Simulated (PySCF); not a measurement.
PySCF input for ClH₃Si, SMILES [SiH3]Cl (connectivity only; charge and spin as stated), charge -1, multiplicity 2, PBE/def2-TZVPD. Coordinates come from a TPSSh-D3(BJ)/def2-TZVPD optimisation. The multiplicity is an assumed one; other spin states were not compared. The isomer is the one that the SMILES or the coordinates give; other isomers of the formula were not compared.

```python
import numpy as np
from pyscf import gto, scf, dft, lo
from pyscf.data import radii
from pyscf.prop.polarizability import uks as pol

mol = gto.M(
    atom='''
    Si   -1.20945765    0.05679256    0.00000000
    Cl    1.30177127    0.01763938   -0.00000000
    H    -2.66919808    0.57869895   -0.00000000
    H    -1.26425321   -0.83683216   -1.19968135
    H    -1.26425322   -0.83683216    1.19968135
    ''',
    basis='def2-TZVPD',
    charge=-1,
    spin=1,
    max_memory=1600,
    verbose=4,
)
mf = dft.UKS(mol, xc='pbe').density_fit(auxbasis='def2-universal-jkfit')
mf.grids.level = 3
mf.conv_tol = 1e-10
mf.max_cycle = 100
mf.kernel()
fine, coarse = mf.grids, dft.Grids(mol).set(level=1).build(with_non0tab=True)
for _ in range(3):  # follow internal instabilities
    mf.grids = coarse
    mo, _, stable, _ = mf.stability(return_status=True, nroots=4)
    mf.grids = fine
    if stable:
        break
    mf.kernel(mf.make_rdm1(mo, mf.mo_occ))
mf.analyze()

# [left out here: the lines that compute and print the populations, bond orders and multipoles]
```

Program output:

```
[...]
MO #105 energy= 2.88296920540541   | 2.88519751619749   occ= 0 | 0
MO #106 energy= 2.95218425302302   | 2.9676288493944    occ= 0 | 0
MO #107 energy= 3.02819538395892   | 3.03032765782507   occ= 0 | 0
MO #108 energy= 3.12322189126012   | 3.13274468423946   occ= 0 | 0
MO #109 energy= 6.25983600094005   | 6.27745462660108   occ= 0 | 0
MO #110 energy= 6.32160708046433   | 6.33030913758888   occ= 0 | 0
MO #111 energy= 6.35956676877818   | 6.36747325826305   occ= 0 | 0
MO #112 energy= 10.5495445385341   | 10.5579864171215   occ= 0 | 0
MO #113 energy= 10.8241911923644   | 10.826378323104    occ= 0 | 0
MO #114 energy= 10.832556192263    | 10.8340723623606   occ= 0 | 0
MO #115 energy= 11.0597728139922   | 11.0654020019929   occ= 0 | 0
MO #116 energy= 25.0492816371847   | 25.0515687765591   occ= 0 | 0

To work with the spin densities directly, `use mulliken_meta_spin()` only printing them here.

 ** Mulliken spin pop alpha/beta on meta-lowdin orthogonal AOs **
 ** Mulliken Spin Density (per AO)  **
spin_pop of  0 Si 1s       -0.00000
spin_pop of  0 Si 2s       -0.00000
spin_pop of  0 Si 3s        0.16791
spin_pop of  0 Si 4s        0.00016
spin_pop of  0 Si 5s        0.00030
spin_pop of  0 Si 6s        0.00024
spin_pop of  0 Si 2px       0.00000
spin_pop of  0 Si 2py       0.00000
spin_pop of  0 Si 2pz      -0.00001
spin_pop of  0 Si 3px       0.15411
spin_pop of  0 Si 3py       0.39069
spin_pop of  0 Si 3pz       0.02545
spin_pop of  0 Si 4px       0.00217
spin_pop of  0 Si 4py       0.00463
spin_pop of  0 Si 4pz      -0.00004
spin_pop of  0 Si 5px       0.00071
spin_pop of  0 Si 5py      -0.00013
spin_pop of  0 Si 5pz      -0.00014
spin_pop of  0 Si 6px       0.00005
spin_pop of  0 Si 6py       0.00001
spin_pop of  0 Si 6pz      -0.00001
spin_pop of  0 Si 3dxy     -0.00016
spin_pop of  0 Si 3dyz     -0.00109
spin_pop of  0 Si 3dz^2     0.00100
spin_pop of  0 Si 3dxz      0.00004
spin_pop of  0 Si 3dx2-y2    0.00543
spin_pop of  0 Si 4dxy      0.00036
spin_pop of  0 Si 4dyz     -0.00008
spin_pop of  0 Si 4dz^2     0.00005
spin_pop of  0 Si 4dxz      0.00000
spin_pop of  0 Si 4dx2-y2    0.00098
spin_pop of  0 Si 5dxy     -0.00002
spin_pop of  0 Si 5dyz     -0.00008
spin_pop of  0 Si 5dz^2     0.00052
spin_pop of  0 Si 5dxz     -0.00003
spin_pop of  0 Si 5dx2-y2    0.00196
spin_pop of  0 Si 4f-3     -0.00007
spin_pop of  0 Si 4f-2     -0.00002
spin_pop of  0 Si 4f-1      0.00005
spin_pop of  0 Si 4f+0      0.00000
spin_pop of  0 Si 4f+1      0.00008
spin_pop of  0 Si 4f+2     -0.00010
spin_pop of  0 Si 4f+3     -0.00011
spin_pop of  1 Cl 1s        0.00000
spin_pop of  1 Cl 2s       -0.00000
spin_pop of  1 Cl 3s        0.01003
spin_pop of  1 Cl 4s        0.00064
spin_pop of  1 Cl 5s        0.00232
spin_pop of  1 Cl 6s        0.00140
spin_pop of  1 Cl 2px       0.00001
spin_pop of  1 Cl 2py       0.00000
spin_pop of  1 Cl 2pz      -0.00000
spin_pop of  1 Cl 3px       0.13903
spin_pop of  1 Cl 3py       0.01907
spin_pop of  1 Cl 3pz      -0.00048
spin_pop of  1 Cl 4px       0.00497
spin_pop of  1 Cl 4py      -0.00040
spin_pop of  1 Cl 4pz      -0.00028
spin_pop of  1 Cl 5px       0.00005
spin_pop of  1 Cl 5py       0.00026
spin_pop of  1 Cl 5pz      -0.00000
spin_pop of  1 Cl 6px      -0.00000
spin_pop of  1 Cl 6py       0.00037
spin_pop of  1 Cl 6pz      -0.00000
spin_pop of  1 Cl 7px       0.00003
spin_pop of  1 Cl 7py       0.00014
spin_pop of  1 Cl 7pz      -0.00000
spin_pop of  1 Cl 3dxy      0.00061
spin_pop of  1 Cl 3dyz     -0.00000
spin_pop of  1 Cl 3dz^2     0.00012
spin_pop of  1 Cl 3dxz      0.00001
spin_pop of  1 Cl 3dx2-y2    0.00019
spin_pop of  1 Cl 4dxy      0.00012
spin_pop of  1 Cl 4dyz     -0.00001
spin_pop of  1 Cl 4dz^2     0.00002
spin_pop of  1 Cl 4dxz      0.00001
spin_pop of  1 Cl 4dx2-y2   -0.00000
spin_pop of  1 Cl 5dxy      0.00017
spin_pop of  1 Cl 5dyz     -0.00001
spin_pop of  1 Cl 5dz^2     0.00018
spin_pop of  1 Cl 5dxz     -0.00001
spin_pop of  1 Cl 5dx2-y2    0.00029
spin_pop of  1 Cl 4f-3      0.00001
spin_pop of  1 Cl 4f-2      0.00000
spin_pop of  1 Cl 4f-1      0.00000
spin_pop of  1 Cl 4f+0      0.00001
spin_pop of  1 Cl 4f+1      0.00002
spin_pop of  1 Cl 4f+2      0.00001
spin_pop of  1 Cl 4f+3      0.00002
spin_pop of  2 H 1s        0.08384
spin_pop of  2 H 2s        0.00122
spin_pop of  2 H 3s        0.00108
spin_pop of  2 H 2px       0.00087
spin_pop of  2 H 2py       0.00092
spin_pop of  2 H 2pz       0.00001
spin_pop of  2 H 3px       0.00418
spin_pop of  2 H 3py       0.00017
spin_pop of  2 H 3pz       0.00002
spin_pop of  3 H 1s       -0.01417
spin_pop of  3 H 2s       -0.00002
spin_pop of  3 H 3s        0.00004
spin_pop of  3 H 2px       0.00029
spin_pop of  3 H 2py       0.00041
spin_pop of  3 H 2pz       0.00018
spin_pop of  3 H 3px       0.00028
spin_pop of  3 H 3py       0.00005
spin_pop of  3 H 3pz      -0.00008
spin_pop of  4 H 1s       -0.01417
spin_pop of  4 H 2s       -0.00002
spin_pop of  4 H 3s        0.00004
spin_pop of  4 H 2px       0.00029
spin_pop of  4 H 2py       0.00041
spin_pop of  4 H 2pz       0.00018
spin_pop of  4 H 3px       0.00028
spin_pop of  4 H 3py       0.00005
spin_pop of  4 H 3pz      -0.00008
 ** Mulliken Spin Density (per atom)  **
spin density of  0 Si =      0.75482
spin density of  1 Cl =      0.17892
spin density of  2 H =      0.09232
spin density of  3 H =     -0.01303
spin density of  4 H =     -0.01303
 ** Mulliken pop alpha/beta on meta-lowdin orthogonal AOs **
 ** Mulliken pop       alpha | beta **
pop of  0 Si 1s        0.99999 | 0.99999
pop of  0 Si 2s        0.99979 | 0.99979
pop of  0 Si 3s        0.71418 | 0.54627
pop of  0 Si 4s        0.00141 | 0.00125
pop of  0 Si 5s        0.00058 | 0.00028
pop of  0 Si 6s        0.00038 | 0.00014
pop of  0 Si 2px       0.99989 | 0.99989
pop of  0 Si 2py       0.99990 | 0.99989
pop of  0 Si 2pz       0.99989 | 0.99990
pop of  0 Si 3px       0.48812 | 0.33401
pop of  0 Si 3py       0.69059 | 0.29990
pop of  0 Si 3pz       0.42955 | 0.40410
pop of  0 Si 4px       0.00338 | 0.00121
pop of  0 Si 4py       0.00552 | 0.00089
pop of  0 Si 4pz       0.00189 | 0.00194
pop of  0 Si 5px       0.00095 | 0.00024
pop of  0 Si 5py       0.00041 | 0.00054
pop of  0 Si 5pz       0.00044 | 0.00058
pop of  0 Si 6px       0.00007 | 0.00003
pop of  0 Si 6py       0.00005 | 0.00004
pop of  0 Si 6pz       0.00004 | 0.00005
pop of  0 Si 3dxy      0.00267 | 0.00283
pop of  0 Si 3dyz      0.00307 | 0.00415
pop of  0 Si 3dz^2     0.00254 | 0.00154
pop of  0 Si 3dxz      0.00241 | 0.00237
pop of  0 Si 3dx2-y2    0.00902 | 0.00360
pop of  0 Si 4dxy      0.00064 | 0.00028
pop of  0 Si 4dyz      0.00036 | 0.00044
pop of  0 Si 4dz^2     0.00041 | 0.00036
pop of  0 Si 4dxz      0.00031 | 0.00031
pop of  0 Si 4dx2-y2    0.00146 | 0.00047
pop of  0 Si 5dxy      0.00043 | 0.00044
pop of  0 Si 5dyz      0.00039 | 0.00047
pop of  0 Si 5dz^2     0.00100 | 0.00048
pop of  0 Si 5dxz      0.00021 | 0.00023
pop of  0 Si 5dx2-y2    0.00249 | 0.00053
pop of  0 Si 4f-3      0.00029 | 0.00035
pop of  0 Si 4f-2      0.00000 | 0.00003
pop of  0 Si 4f-1      0.00044 | 0.00039
pop of  0 Si 4f+0      0.00003 | 0.00003
pop of  0 Si 4f+1      0.00019 | 0.00011
pop of  0 Si 4f+2      0.00004 | 0.00014
pop of  0 Si 4f+3      0.00014 | 0.00025
pop of  1 Cl 1s        0.99999 | 0.99999
pop of  1 Cl 2s        0.99982 | 0.99982
pop of  1 Cl 3s        0.98277 | 0.97274
pop of  1 Cl 4s        0.00199 | 0.00135
pop of  1 Cl 5s        0.00293 | 0.00060
pop of  1 Cl 6s        0.00168 | 0.00028
pop of  1 Cl 2px       0.99994 | 0.99993
pop of  1 Cl 2py       0.99995 | 0.99995
pop of  1 Cl 2pz       0.99995 | 0.99995
pop of  1 Cl 3px       0.92349 | 0.78446
pop of  1 Cl 3py       0.98976 | 0.97070
pop of  1 Cl 3pz       0.98711 | 0.98759
pop of  1 Cl 4px       0.00586 | 0.00089
pop of  1 Cl 4py       0.00304 | 0.00344
pop of  1 Cl 4pz       0.00332 | 0.00360
pop of  1 Cl 5px       0.00020 | 0.00014
pop of  1 Cl 5py       0.00057 | 0.00031
pop of  1 Cl 5pz       0.00030 | 0.00030
pop of  1 Cl 6px       0.00005 | 0.00005
pop of  1 Cl 6py       0.00039 | 0.00002
pop of  1 Cl 6pz       0.00001 | 0.00001
pop of  1 Cl 7px       0.00006 | 0.00002
pop of  1 Cl 7py       0.00017 | 0.00003
pop of  1 Cl 7pz       0.00002 | 0.00002
pop of  1 Cl 3dxy      0.00079 | 0.00018
pop of  1 Cl 3dyz      0.00002 | 0.00002
pop of  1 Cl 3dz^2     0.00039 | 0.00028
pop of  1 Cl 3dxz      0.00020 | 0.00019
pop of  1 Cl 3dx2-y2    0.00100 | 0.00081
pop of  1 Cl 4dxy      0.00014 | 0.00002
pop of  1 Cl 4dyz      0.00001 | 0.00002
pop of  1 Cl 4dz^2     0.00003 | 0.00001
pop of  1 Cl 4dxz      0.00003 | 0.00002
pop of  1 Cl 4dx2-y2    0.00001 | 0.00002
pop of  1 Cl 5dxy      0.00024 | 0.00008
pop of  1 Cl 5dyz      0.00001 | 0.00002
pop of  1 Cl 5dz^2     0.00022 | 0.00004
pop of  1 Cl 5dxz      0.00009 | 0.00009
pop of  1 Cl 5dx2-y2    0.00039 | 0.00011
pop of  1 Cl 4f-3      0.00003 | 0.00001
pop of  1 Cl 4f-2      0.00000 | 0.00000
pop of  1 Cl 4f-1      0.00000 | 0.00000
pop of  1 Cl 4f+0      0.00001 | 0.00001
pop of  1 Cl 4f+1      0.00004 | 0.00002
pop of  1 Cl 4f+2      0.00002 | 0.00001
pop of  1 Cl 4f+3      0.00006 | 0.00004
pop of  2 H 1s        0.61780 | 0.53396
pop of  2 H 2s        0.00185 | 0.00062
pop of  2 H 3s        0.00166 | 0.00059
pop of  2 H 2px       0.00147 | 0.00060
pop of  2 H 2py       0.00096 | 0.00003
pop of  2 H 2pz       0.00009 | 0.00008
pop of  2 H 3px       0.00509 | 0.00090
pop of  2 H 3py       0.00034 | 0.00017
pop of  2 H 3pz       0.00013 | 0.00011
pop of  3 H 1s        0.54422 | 0.55839
pop of  3 H 2s        0.00089 | 0.00091
pop of  3 H 3s        0.00042 | 0.00038
pop of  3 H 2px       0.00061 | 0.00032
pop of  3 H 2py       0.00070 | 0.00030
pop of  3 H 2pz       0.00063 | 0.00045
pop of  3 H 3px       0.00058 | 0.00030
pop of  3 H 3py       0.00048 | 0.00043
pop of  3 H 3pz       0.00043 | 0.00052
pop of  4 H 1s        0.54422 | 0.55839
pop of  4 H 2s        0.00089 | 0.00091
pop of  4 H 3s        0.00042 | 0.00038
pop of  4 H 2px       0.00061 | 0.00032
pop of  4 H 2py       0.00070 | 0.00030
pop of  4 H 2pz       0.00063 | 0.00045
pop of  4 H 3px       0.00058 | 0.00030
pop of  4 H 3py       0.00048 | 0.00043
pop of  4 H 3pz       0.00043 | 0.00052
In total            18.00000 | 17.00000
 [note: PySCF takes these on meta-Lowdin orbitals]
 ** Mulliken atomic charges   ( Nelec_alpha | Nelec_beta ) **
charge of  0Si =      0.02370  (     7.36556      6.61074 )
charge of  1Cl =     -0.63529  (     8.90710      8.72818 )
charge of  2H =     -0.16645  (     0.62939      0.53706 )
charge of  3H =     -0.11098  (     0.54897      0.56201 )
charge of  4H =     -0.11098  (     0.54897      0.56201 )

WARN: System has nonzero charge -1; the dipole moment is origin-dependent.
Location of origin: [0. 0. 0.]

Dipole moment(X, Y, Z, Debye):  0.12405,  0.01074, -0.00000
Mulliken charges [-0.2287 -0.635  -0.0474 -0.0445 -0.0445] spin [ 7.610e-01  1.652e-01  7.400e-02 -1.000e-04 -1.000e-04]
lowdin charges [ 0.0739 -0.4385 -0.2336 -0.2009 -0.2009] spin [0.5508 0.2266 0.1429 0.0399 0.0399]
meta_lowdin charges [ 0.0237 -0.6353 -0.1665 -0.111  -0.111 ] spin [ 0.7548  0.1789  0.0923 -0.013  -0.013 ]
bond order Si1-Cl2: Mayer 0.676, Wiberg (Lowdin) 1.466
bond order Si1-H3: Mayer 0.964, Wiberg (Lowdin) 1.111
bond order Si1-H4: Mayer 1.018, Wiberg (Lowdin) 1.039
bond order Cl2-H4: Mayer 0.034, Wiberg (Lowdin) 0.170
bond order H3-H4: Mayer 0.019, Wiberg (Lowdin) 0.168
bond order Si1-H5: Mayer 1.018, Wiberg (Lowdin) 1.039
bond order Cl2-H5: Mayer 0.034, Wiberg (Lowdin) 0.170
bond order H3-H5: Mayer 0.019, Wiberg (Lowdin) 0.168
bond order H4-H5: Mayer 0.020, Wiberg (Lowdin) 0.143
dipole / D [ 0.124   0.0107 -0.    ] traceless quadrupole (Buckingham) / D A [[-14.7873  -0.1454   0.    ]
 [ -0.1454   6.908    0.    ]
 [  0.       0.       7.8793]]
ESP charges [-0.0007 -0.6122 -0.2347 -0.0762 -0.0762]
Isotropic polarizability 84.2020867467
Polarizability anisotropy 53.8354899059
```

The run converged.
